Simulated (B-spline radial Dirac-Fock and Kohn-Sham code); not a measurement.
## Radiative decay of the M3 hole in Ra³⁺

System: radium as Ra³⁺, configuration [Xe] 4f14 5d10 6s2 6p5.

Calculated with a B-spline atomic structure program, using independent-particle radiative and Coulomb Auger rates from relativistic LDA hole-state orbitals, with Dirac-Fock energies.

| line | multipole | energy (eV) | rate (s⁻¹) | share (%) |
| --- | --- | --- | --- | --- |
| M3-M4 | E1 | 541.3 | 2.24e+11 | 0.140 |
| M3-M5 | E1 | 683.9 | 4.31e+12 | 2.69 |
| M3-N1 | E1 | 2576.4 | 2.42e+13 | 15.1 |
| M3-N2 | E2 | 2727.5 | 7.68e+10 | 0.0480 |
| M3-N3 | E2 | 2906.8 | 6.45e+10 | 0.0403 |
| M3-N4 | E1 | 3150.4 | 1.19e+13 | 7.44 |
| M3-N5 | E1 | 3183.6 | 9.05e+13 | 56.6 |
| M3-N6 | E2 | 3504.7 | 1.94e+11 | 0.121 |
| M3-N7 | E2 | 3512.7 | 1.15e+12 | 0.719 |
| M3-O1 | E1 | 3534.7 | 5.88e+12 | 3.68 |
| M3-O4 | E1 | 3719.8 | 2.32e+12 | 1.45 |
| M3-O5 | E1 | 3725.4 | 1.79e+13 | 11.2 |
| M3-P1 | E1 | 3760.0 | 1.19e+12 | 0.747 |

The listed lines hold 100.0 % of the radiative rate. The radiative width is 0.105 eV in the length form and 0.105 eV in the velocity form; the two differ because the transition energies are not eigenvalue differences of the potential that gave the orbitals.
